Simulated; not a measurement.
Reactions of C3H8BGa (`B[C](=C)[GaH][CH3]`).

Program: an electronic-structure code. Geometries: PBE0-D4/def2-TZVP. ΔE: electronic, gas phase. CBS: MP2 limit from def2 TZ/QZ plus the TZ coupled-cluster correction, frozen cores. This one scheme is used for every species, atoms too. For atomizations the MP2-based limit and the directly extrapolated one differ by several kJ/mol either way, and by 10 to 25 for some Ge, Se and Sn compounds, so smaller differences from it don't rank the levels. DFT in def2-TZVPP. Open shells (•) are unrestricted, without spin–orbit coupling. Spin–orbit coupling would lower the free atoms: a little for B, C; clearly for Ga. For Br, Ga, Se outer-core shells are correlated without core-valence functions, so the limit isn't a true one: a few kJ/mol of doubt a bond, and 10 to 20 or more in all where bonds break to atoms. Scalar relativity is left out up to krypton. One conformer a species, not always the lowest.

```json
{"reaction": "`B[C](=C)[GaH][CH3]` + `CCNC` → `CC[N](C)[GaH][CH3]` + `BC=C`", "ωB97X-V (kJ/mol)": "-59", "B2PLYP (kJ/mol)": "-59", "r2SCAN-D4 (kJ/mol)": "-48", "MP2/CBS(def2) (kJ/mol)": "-62", "CCSD(T)/CBS(def2) (kJ/mol)": "-62"}
{"reaction": "`B[C](=C)[GaH][CH3]` + CH₃OH → `C[O][GaH][CH3]` + `BC=C`", "ωB97X-V (kJ/mol)": "-80", "B2PLYP (kJ/mol)": "-82", "r2SCAN-D4 (kJ/mol)": "-68", "MP2/CBS(def2) (kJ/mol)": "-72", "CCSD(T)/CBS(def2) (kJ/mol)": "-73"}
{"reaction": "`B[C](=C)[GaH][CH3]` + H₂ → `[CH3][GaH2]` + `BC=C`", "ωB97X-V (kJ/mol)": "-30", "B2PLYP (kJ/mol)": "-28", "r2SCAN-D4 (kJ/mol)": "-10", "MP2/CBS(def2) (kJ/mol)": "-9", "CCSD(T)/CBS(def2) (kJ/mol)": "-18"}
{"reaction": "`B[C](=C)[GaH][CH3]` → B• + 3 C• + Ga• + 8 H•", "ωB97X-V (kJ/mol)": "4716", "B2PLYP (kJ/mol)": "4672", "r2SCAN-D4 (kJ/mol)": "4747", "MP2/CBS(def2) (kJ/mol)": "4762", "CCSD(T)/CBS(def2) (kJ/mol)": "4708"}
{"reaction": "`B[C](=C)[GaH][CH3]` + `BN` → `[CH3][GaH][BH]N` + `BC=C`", "ωB97X-V (kJ/mol)": "17", "B2PLYP (kJ/mol)": "20", "r2SCAN-D4 (kJ/mol)": "29", "MP2/CBS(def2) (kJ/mol)": "28", "CCSD(T)/CBS(def2) (kJ/mol)": "20"}
{"reaction": "`B[C](=C)[GaH][CH3]` + `N=C=O` → `[CH3][GaH][N]=C=O` + `BC=C`", "ωB97X-V (kJ/mol)": "-109", "B2PLYP (kJ/mol)": "-110", "r2SCAN-D4 (kJ/mol)": "-91", "MP2/CBS(def2) (kJ/mol)": "-103", "CCSD(T)/CBS(def2) (kJ/mol)": "-103"}
{"reaction": "`B[C](=C)[GaH][CH3]` + H₂O → `C=[C](O)[GaH][CH3]` + BH₃", "ωB97X-V (kJ/mol)": "72", "B2PLYP (kJ/mol)": "80", "r2SCAN-D4 (kJ/mol)": "90", "MP2/CBS(def2) (kJ/mol)": "96", "CCSD(T)/CBS(def2) (kJ/mol)": "90"}
{"reaction": "`B[C](=C)[GaH][CH3]` + HBr → `BC(=C)Br` + `[CH3][GaH2]`", "ωB97X-V (kJ/mol)": "38", "B2PLYP (kJ/mol)": "41", "r2SCAN-D4 (kJ/mol)": "51", "MP2/CBS(def2) (kJ/mol)": "48", "CCSD(T)/CBS(def2) (kJ/mol)": "47"}
{"reaction": "`B[C](=C)[GaH][CH3]` + NH₃ → `C=[C](N)[GaH][CH3]` + BH₃", "ωB97X-V (kJ/mol)": "61", "B2PLYP (kJ/mol)": "68", "r2SCAN-D4 (kJ/mol)": "77", "MP2/CBS(def2) (kJ/mol)": "73", "CCSD(T)/CBS(def2) (kJ/mol)": "73"}
{"reaction": "`B[C](=C)[GaH][CH3]` + `C[SeH]` → `[CH3][GaH][Se]C` + `BC=C`", "ωB97X-V (kJ/mol)": "-121", "B2PLYP (kJ/mol)": "-122", "r2SCAN-D4 (kJ/mol)": "-113", "MP2/CBS(def2) (kJ/mol)": "-123", "CCSD(T)/CBS(def2) (kJ/mol)": "-121"}
```

Largest T1 diagnostic: 0.018, for `N=C=O`.

Wall times of runs on species here (2 to 18 atoms): PBE0-D4/def2-TZVPP single point (21 runs), 0.05 to 13 s each on 2 to 4 threads, plus one NVIDIA H100 GPU for 2 of the runs; r2SCAN-D4/def2-TZVPP single point (21 runs), 0.2 to 9.5 s each on 2 to 4 threads, plus one NVIDIA H100 GPU for 2 of the runs; wB97X-V/def2-TZVPP single point (21 runs), 0.15 to 11 s each on 2 to 4 threads, plus one NVIDIA H100 GPU for 2 of the runs; PBE0-D4/def2-TZVP relaxation (21 runs), 0.15 s to 2.8 min each on 2 to 4 threads, plus one NVIDIA H100 GPU for 2 of the runs; CCSD(T)/def2-TZVPP single point (21 runs), 0.1 s to 6.3 min each on 2 to 4 threads, plus one NVIDIA H100 GPU for 2 of the runs; PBE0-D4/def2-TZVP vibrational analysis (19 runs), 0.15 s to 3.7 min each on 2 to 4 threads. They ran on various AMD EPYC and Arm Neoverse processors (where recorded). Some hosts and some GPUs were shared, so the times are rough. The program was a development build.
